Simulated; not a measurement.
Reactions of CH₇F₂NOSi₂ (`CN([SiH2]O)[SiH](F)F`).

Calculated with an electronic-structure code (gas phase, PBE0-D4/def2-TZVP geometries, no zero-point term in ΔE). CCSD(T)/CBS is the MP2 limit (def2-TZVPP, def2-QZVPP) plus CCSD(T) − MP2 in def2-TZVPP, frozen cores. This one scheme is used for every species, atoms too. DFT in def2-TZVPP. Open shells (•) are unrestricted, without spin–orbit coupling. Spin–orbit coupling would lower the free atoms: a little for C, F, O, Si. One conformer a species, not always the lowest.

```
                                                                               reaction  r2SCAN-D4 (eV)  B2PLYP (eV)  PBE0-D4 (eV)
                      `CN([SiH2]O)[SiH](F)F` + `C=C=N` → `C=C=N[SiH](F)F` + `CN[SiH2]O`            0.06         0.02          0.07
                                 `CN([SiH2]O)[SiH](F)F` + H₂ → `F[SiH2]F` + `CN[SiH2]O`            0.74         0.61          0.66
                            `CN([SiH2]O)[SiH](F)F` + H₂O → `CN([SiH2]O)[SiH](O)F` + H–F            0.46         0.49          0.43
                   `CN([SiH2]O)[SiH](F)F` + fluoromethane → `FC[SiH](F)F` + `CN[SiH2]O`            1.05         1.04          1.02
                               `CN([SiH2]O)[SiH](F)F` + H₂ → `CN([SiH2]O)[SiH2]F` + H–F            1.52         1.45          1.35
            `CN([SiH2]O)[SiH](F)F` + `C=C[SiH2]S` → `C=C[SiH2]S[SiH](F)F` + `CN[SiH2]O`            0.08         0.15          0.05
                                        `CN([SiH2]O)[SiH](F)F` → `F[Si]F` + `CN[SiH2]O`            2.51         2.23          2.38
                            `CN([SiH2]O)[SiH](F)F` → C• + 2 F• + 7 H• + N• + O• + 2 Si•           56.12        55.60         55.65
`CN([SiH2]O)[SiH](F)F` + `CO[SiH2]S[SiH3]` → `CO[SiH2]S[SiH](F)F` + `CN([SiH3])[SiH2]O`            0.30         0.30          0.31
            `CN([SiH2]O)[SiH](F)F` + `N[SiH](O)O` → `O[SiH](O)N[SiH](F)F` + `CN[SiH2]O`           -0.03        -0.03         -0.03
```

(1) Give the CCSD(T)/CBS values in the same order. (Estimate.)

Largest T1 diagnostic: 0.015, for `F[Si]F`.

## Answers

(1) The calculation gave: 0.10, 0.71, 0.47, 1.10, 1.42, 0.15, 2.39, 56.48, 0.32, 0.01 eV.

Wall-clock times of runs on species here (2 to 15 atoms): PBE0-D4/def2-TZVPP single point (20 runs), 0.05 to 10 s each on 2 to 4 threads, plus one NVIDIA H100 GPU for 7 of the runs; PBE0-D4/def2-TZVP vibrational analysis (14 runs), 0.15 s to 3.7 min each on 2 to 4 threads, plus one NVIDIA H100 GPU for one of the runs. They ran on various AMD EPYC and Arm Neoverse processors (where recorded). Some hosts and some GPUs were shared, so the times are rough. The program was a development build.
